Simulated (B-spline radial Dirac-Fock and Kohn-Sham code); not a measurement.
**Magnetic form factor of the 5f shell of U⁵⁺**

System: U⁵⁺, configuration [Rn] 5f1.

Model: Dirac-Fock orbitals of the configuration average with a finite nucleus. Program: a radial B-spline solver. ⟨j_K⟩ is the integral of the 5f radial density with the spherical Bessel function j_K(4πsr), s = sin θ/λ.

Hund's rules give S = 1/2, L = 3, J = 5/2 for 5f1, so g = 0.857, and the dipole approximation is F = ⟨j0⟩ + C₂⟨j2⟩ with C₂ = (2 − g)/g = 1.333.

| s (Å⁻¹) | ⟨j0⟩ | ⟨j2⟩ | ⟨j4⟩ | ⟨j6⟩ | F (dipole) | tabulated ⟨j0⟩ |
| --- | --- | --- | --- | --- | --- | --- |
| 0 | 1.0000 | 0.0000 | 0.0000 | 0.0000 | 1.0000 | 1.0005 |
| 0.05 | 0.9668 | 0.0132 | 0.0001 | 0.0000 | 0.9844 | 0.9670 |
| 0.1 | 0.8740 | 0.0489 | 0.0011 | 0.0000 | 0.9392 | 0.8735 |
| 0.15 | 0.7390 | 0.0975 | 0.0049 | 0.0002 | 0.8690 | 0.7381 |
| 0.2 | 0.5845 | 0.1472 | 0.0131 | 0.0008 | 0.7807 | 0.5836 |
| 0.25 | 0.4314 | 0.1879 | 0.0261 | 0.0024 | 0.6819 | 0.4313 |
| 0.3 | 0.2951 | 0.2138 | 0.0428 | 0.0056 | 0.5802 | 0.2958 |
| 0.35 | 0.1839 | 0.2234 | 0.0611 | 0.0106 | 0.4817 | 0.1849 |
| 0.4 | 0.0998 | 0.2185 | 0.0787 | 0.0174 | 0.3911 | 0.1006 |
| 0.45 | 0.0412 | 0.2025 | 0.0937 | 0.0256 | 0.3111 | 0.0409 |
| 0.5 | 0.0037 | 0.1793 | 0.1048 | 0.0344 | 0.2429 | 0.0025 |
| 0.6 | -0.0261 | 0.1253 | 0.1139 | 0.0513 | 0.1409 | -0.0277 |
| 0.7 | -0.0228 | 0.0756 | 0.1081 | 0.0638 | 0.0780 | -0.0226 |
| 0.8 | -0.0080 | 0.0383 | 0.0928 | 0.0701 | 0.0431 | -0.0066 |
| 0.9 | 0.0070 | 0.0143 | 0.0737 | 0.0704 | 0.0260 | 0.0076 |
| 1 | 0.0179 | 0.0012 | 0.0545 | 0.0660 | 0.0194 | 0.0163 |
| 1.1 | 0.0239 | -0.0043 | 0.0376 | 0.0586 | 0.0182 | 0.0206 |
| 1.2 | 0.0257 | -0.0048 | 0.0240 | 0.0498 | 0.0193 | 0.0224 |
| 1.4 | 0.0217 | 0.0004 | 0.0067 | 0.0319 | 0.0222 | 0.0232 |
| 1.6 | 0.0140 | 0.0067 | -0.0003 | 0.0175 | 0.0229 | – |

Radial moments of the shell: ⟨r²⟩ = 1.833, ⟨r⁴⟩ = 5.840, ⟨r⁶⟩ = 29.81 in powers of bohr. Tabulated ⟨j0⟩: the fit in Brown, International Tables for Crystallography C, 4.4.5, itself from free-ion calculations whose configuration may differ.
